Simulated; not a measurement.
Species: the thorium ion Th85+. Configuration: [He] 2s2 2p1.

All-electron calculation, scalar-relativistic Kohn-Sham, r2SCAN, spin-polarised, spherical densities, finite nucleus; open shells are filled with parallel spins first (spin-orbit coupling, left out, can overturn this in heavy ions); meta-GGA in the generalised Kohn-Sham scheme; Fermi nuclear charge, rms radius 5.7848 fm. Program: a radial shooting solver on a logarithmic mesh with Libxc functionals.

Energy parts (hartree):
total: -12435.3389
kinetic: 15964.8052
electron-nucleus: -28644.5993
Hartree: 347.1071
exchange-correlation: -102.6520

Orbitals (lengths in bohr, moments of r in powers of bohr; <r^-3> diverges for s and p1/2; r(90%) holds 90 % of the orbital's charge):
| orbital | occ. | eigenvalue (hartree) | <r> | r(90%) | <r^-3> |
|---|---|---|---|---|---|
| 1s up | 1 | -4455.926 | 0.01406 | 0.0260 | - |
| 1s down | 1 | -4454.513 | 0.01405 | 0.0260 | - |
| 2s up | 1 | -1111.454 | 0.05734 | 0.0891 | - |
| 2s down | 1 | -1108.920 | 0.05740 | 0.0892 | - |
| 2p up | 1 | -994.0845 | 0.05251 | 0.0853 | 47400 |
| 2p down | 0 | -991.2141 | 0.05258 | 0.0855 | 47290 |
| 3s up | 0 | -466.5948 | 0.1360 | 0.198 | - |
| 3s down | 0 | -464.4867 | 0.1354 | 0.197 | - |
| 3p up | 0 | -432.2472 | 0.1351 | 0.201 | 14720 |
| 3p down | 0 | -429.9198 | 0.1344 | 0.200 | 14980 |
| 3d up | 0 | -412.9718 | 0.1181 | 0.179 | 1842 |
| 3d down | 0 | -411.2311 | 0.1175 | 0.178 | 1856 |

The highest occupied level is 2p up at -27050 eV. The spin density at the nucleus is -203 e/bohr^3 (1s -1472, 2s 1270). Spin moment in Bohr magnetons: 1. Summed over all electrons, <r^2> = 0.01172 bohr^2, which gives a Langevin (diamagnetic) susceptibility term of -0.00928 x 10^-6 cm^3/mol. The electron density at the nucleus is 5.57e+06 e/bohr^3 (large components only). The density falls to 0.001 e/bohr^3 at r = 0.24 bohr.

The calculation behind this took 0.1 s (wall time) on one thread (processor not recorded).
